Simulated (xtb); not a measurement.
Relaxation of Cl2Cu2 (start arrangement: butterfly, atoms in the order Cu-Cl-Cu-Cl). Method: GFN2-xTB as run in xtb 6.7.1.

```bash
xtb start.xyz --gfn 2 --chrg 0 --uhf 0 --ohess vtight --cycles 600 --iterations 500
```

```xyz
4

Cu    -1.270371    -0.128345    -0.040539
Cl     0.063032     1.625553    -0.840762
Cu     0.958504    -0.532736    -0.655302
Cl     0.248836    -0.964473     1.536604
```

Output:

```
   -------------------------------------------------
          |                Calculation Setup                |
           -------------------------------------------------

          program call               : xtb start.xyz --gfn 2 --chrg 0 --uhf 0 --ohess vtight --cycles 600 --iterations 500
          coordinate file            : start.xyz


           -------------------------------------------------
          |                 G F N 2 - x T B                 |
           -------------------------------------------------

        Reference                      10.1021/acs.jctc.8b01176
      * Hamiltonian:
        H0-scaling (s, p, d)           1.850000    2.230000    2.230000
        zeta-weighting                 0.500000
      * Dispersion:
        s8                             2.700000
        a1                             0.520000
        a2                             5.000000
        s9                             5.000000
      * Repulsion:
        kExp                           1.500000    1.000000
        rExp                           1.000000
      * Coulomb:
        alpha                          2.000000
        third order                    shell-resolved
        anisotropic                    true
        a3                             3.000000
        a5                             4.000000
        cn-shift                       1.200000
        cn-exp                         4.000000
        max-rad                        5.000000


          ...................................................
          :                      SETUP                      :
          :.................................................:
          :  # basis functions                  40          :
          :  # atomic orbitals                  36          :
          :  # shells                           12          :
          :  # electrons                        36          :
          :  max. iterations                   500          :
          :  Hamiltonian                  GFN2-xTB          :
          :  restarted?                      false          :
          :  GBSA solvation                  false          :
          :  PC potential                    false          :
          :  electronic temp.          300.0000000     K    :
          :  accuracy                    1.0000000          :
          :  -> integral cutoff          0.2500000E+02      :
          :  -> integral neglect         0.1000000E-07      :
          :  -> SCF convergence          0.1000000E-05 Eh   :
          :  -> wf. convergence          0.1000000E-03 e    :
          :  Broyden damping             0.4000000          :
          :  net charge                          0          :
          :  unpaired electrons                  0          :
          ...................................................

 iter      E             dE          RMSdq      gap      omega  full diag
   1    -16.9398408 -0.169398E+02  0.633E+00    3.81       0.0  T
   2    -16.9441361 -0.429530E-02  0.409E+00    4.25       1.0  T
   3    -16.9461468 -0.201069E-02  0.152E+00    4.51       1.0  T
   4    -16.9465852 -0.438356E-03  0.623E-01    4.54       1.0  T
   5    -16.9466660 -0.807994E-04  0.332E-01    4.57       1.0  T
   6    -16.9466997 -0.337538E-04  0.707E-02    4.60       1.0  T
   7    -16.9467029 -0.319582E-05  0.241E-02    4.60       2.1  T
   8    -16.9467035 -0.597619E-06  0.150E-02    4.60       3.3  T
   9    -16.9467037 -0.128885E-06  0.295E-03    4.60      16.9  T
  10    -16.9467037 -0.328583E-08  0.716E-04    4.60      69.8  T
  11    -16.9467037 -0.109708E-09  0.428E-04    4.60     116.7  T

   *** convergence criteria satisfied after 11 iterations ***

         #    Occupation            Energy/Eh            Energy/eV
      -------------------------------------------------------------
         1        2.0000           -1.0360855             -28.1933
       ...           ...                  ...                  ...
        12        2.0000           -0.4070839             -11.0773
        13        2.0000           -0.4046791             -11.0119
        14        2.0000           -0.4001947             -10.8899
        15        2.0000           -0.3991178             -10.8605
        16        2.0000           -0.3973071             -10.8113
        17        2.0000           -0.3932941             -10.7021
        18        2.0000           -0.3877505             -10.5512 (HOMO)
        19                         -0.2186370              -5.9494 (LUMO)
        20                         -0.1353950              -3.6843
        21                         -0.0649804              -1.7682
        22                         -0.0344024              -0.9361
        23                         -0.0130102              -0.3540
       ...                                ...                  ...
        36                          0.9563374              26.0233
[...]
        28                          0.0397355               1.0813
        29                          0.0401767               1.0933
       ...                                ...                  ...
        36                          0.5216102              14.1937
      -------------------------------------------------------------
                  HL-Gap            0.2114516 Eh            5.7539 eV
             Fermi-level           -0.2661351 Eh           -7.2419 eV

     #   Z          covCN         q      C6AA      α(0)
     1  29 Cu       1.984     0.384   143.225    27.251
     2  17 Cl       1.547    -0.384   111.661    16.167
     3  29 Cu       1.984     0.384   143.225    27.251
     4  17 Cl       1.547    -0.384   111.661    16.167

 Mol. C6AA /au·bohr⁶  :       1978.861714
 Mol. C8AA /au·bohr⁸  :     121662.711374
 Mol. α(0) /au        :         86.834985


Wiberg/Mayer (AO) data.
largest (>0.10) Wiberg bond orders for each atom

 ---------------------------------------------------------------------------
     #   Z sym  total        # sym  WBO       # sym  WBO       # sym  WBO
 ---------------------------------------------------------------------------
     1  29 Cu   1.051 --     4 Cl   0.520     2 Cl   0.520
     2  17 Cl   1.078 --     3 Cu   0.520     1 Cu   0.520
     3  29 Cu   1.051 --     2 Cl   0.520     4 Cl   0.520
     4  17 Cl   1.078 --     1 Cu   0.520     3 Cu   0.520
 ---------------------------------------------------------------------------

Topologies differ in total number of bonds
Writing topology from bond orders to xtbtopo.mol

molecular dipole:
                 x           y           z       tot (Debye)
 q only:       -0.000      -0.000      -0.000
   full:       -0.000      -0.000      -0.000       0.000
molecular quadrupole (traceless):
                xx          xy          yy          xz          yz          zz
 q only:        8.584      -0.754      -4.987      -2.360       6.710      -3.597
  q+dip:       11.300      -0.711      -6.630      -2.877       9.823      -4.669
   full:       13.058      -0.946      -7.633      -3.425      10.915      -5.425

           -------------------------------------------------
          |                Geometry Summary                 |
           -------------------------------------------------

      molecular mass/u    :      197.9979551
   center of mass at/Å    :       -0.0000012      -0.0000034      -0.0000030
  moments of inertia/u·Å² :        0.2209112E+03   0.2364718E+03   0.4573830E+03
rotational constants/cm⁻¹ :        0.7630954E-01   0.7128813E-01   0.3685671E-01

 * 4 selected distances

     #   Z          #   Z                                           value/Å
     1  29 Cu       2  17 Cl                                      2.2307374
     2  17 Cl       3  29 Cu                                      2.2307374
     1  29 Cu       4  17 Cl                                      2.2307374 (max)
     3  29 Cu       4  17 Cl                                      2.2307374 (min)

 * 1 distinct bonds (by element types)

   Z      Z             #   av. dist./Å        max./Å        min./Å
  17 Cl  29 Cu          4     2.2307374     2.2307374     2.2307374

           -------------------------------------------------
          |               Frequency Printout                |
           -------------------------------------------------
 projected vibrational frequencies (cm⁻¹)
eigval :       -0.00     0.00     0.00     0.00     0.00     0.00
eigval :       83.26    86.00   212.02   224.57   227.93   272.02
 reduced masses (amu)
   1: 57.63   2: 57.10   3: 53.06   4: 48.78   5: 50.72   6: 42.14   7: 45.51   8: 56.36
   9: 49.02  10: 45.51  11: 45.51  12: 42.64
 IR intensities (km·mol⁻¹)
   1:  0.00   2:  0.00   3:  0.00   4:  0.00   5:  0.00   6:  0.00   7: 21.31   8:  0.00
   9:  0.00  10: 12.71  11: 41.98  12:  0.00
Molecule has the following symmetry elements: (i) 3*(C2) 3*(sigma)
It seems to be the D2h point group
 Raman intensities (Ä⁴*amu⁻¹)
   1:  0.00   2:  0.00   3:  0.00   4:  0.00   5:  0.00   6:  0.00   7:  0.00   8:  0.00
   9:  0.00  10:  0.00  11:  0.00  12:  0.00
 output can be read by thermo (or use thermo option).
 writing <g98.out> molden fake output.
 recommended (thermochemical) frequency scaling factor: 1.0
           -------------------------------------------------
          |             Thermodynamic Functions             |
           -------------------------------------------------

d2h symmetry found (for desy threshold:  0.10E+00) used in thermo

          ...................................................
          :                      SETUP                      :
          :.................................................:
          :  # frequencies                           6      :
          :  # imaginary freq.                       0      :
          :  linear?                             false      :
          :  only rotor calc.                    false      :
          :  symmetry                              d2h      :
          :  rotational number                       4      :
          :  scaling factor                  1.0000000      :
          :  rotor cutoff                   50.0000000 cm⁻¹ :
          :  imag. cutoff                  -20.0000000 cm⁻¹ :
          :.................................................:

    mode    ω/cm⁻¹     T·S(HO)/kcal·mol⁻¹    T·S(FR)/kcal·mol⁻¹   T·S(vib)
   ------------------------------------------------------------------------
       1     83.26    -1.13668 ( 88.49%)    -0.90528 ( 11.51%)    -1.11005
       2     86.00    -1.11779 ( 89.75%)    -0.89571 ( 10.25%)    -1.09502
       3    212.02    -0.60413 ( 99.69%)    -0.62851 (  0.31%)    -0.60420
       4    224.57    -0.57303 ( 99.75%)    -0.61148 (  0.25%)    -0.57313
       5    227.93    -0.56504 ( 99.77%)    -0.60707 (  0.23%)    -0.56514
       6    272.02    -0.47207 ( 99.89%)    -0.55470 (  0.11%)    -0.47216
   ------------------------------------------------------------------------

   temp. (K)  partition function   enthalpy   heat capacity  entropy
                                   cal/mol     cal/K/mol   cal/K/mol   J/K/mol
 298.15  VIB   43.1                 2239.560     10.852     14.824
         ROT  0.934E+05              888.752      2.981     25.723
         INT  0.402E+07             3128.312     13.833     40.548
         TR   0.270E+28             1481.254      4.968     41.735
         TOT                        4609.5664    18.8009    82.2827   344.2708

       T/K    H(0)-H(T)+PV         H(T)/Eh          T*S/Eh         G(T)/Eh
   ------------------------------------------------------------------------
    298.15    0.734581E-02    0.986501E-02    0.390952E-01   -0.292302E-01
   ------------------------------------------------------------------------

         :::::::::::::::::::::::::::::::::::::::::::::::::::::
         ::                  THERMODYNAMIC                  ::
         :::::::::::::::::::::::::::::::::::::::::::::::::::::
         :: total free energy         -16.996230264561 Eh   ::
         ::.................................................::
         :: total energy              -16.967000103154 Eh   ::
         :: zero point energy           0.002519194524 Eh   ::
         :: G(RRHO) w/o ZPVE           -0.031749355931 Eh   ::
         :: G(RRHO) contrib.           -0.029230161407 Eh   ::
         :::::::::::::::::::::::::::::::::::::::::::::::::::::

optimized geometry written to: xtbopt.xyz


           -------------------------------------------------
          | TOTAL ENERGY              -16.967000103154 Eh   |
          | TOTAL ENTHALPY            -16.957135097037 Eh   |
          | TOTAL FREE ENERGY         -16.996230264561 Eh   |
          | GRADIENT NORM               0.000011107466 Eh/α |
          | HOMO-LUMO GAP               5.753890219702 eV   |
           -------------------------------------------------
```

Outcome: the atoms rearrange to a network that is planar, 4 bonds (2 Cl with 2 neighbours, 2 Cu with 2 neighbours); minimum. Bonds are judged by distance (1.2 times the sum of covalent radii, 1.32 for bridging hydrogen, 1.5 where pieces are held stiffly; atoms across a flat four-ring of two O, N, S or halogen bridges, and doubly bridged s-block atoms, are not joined).
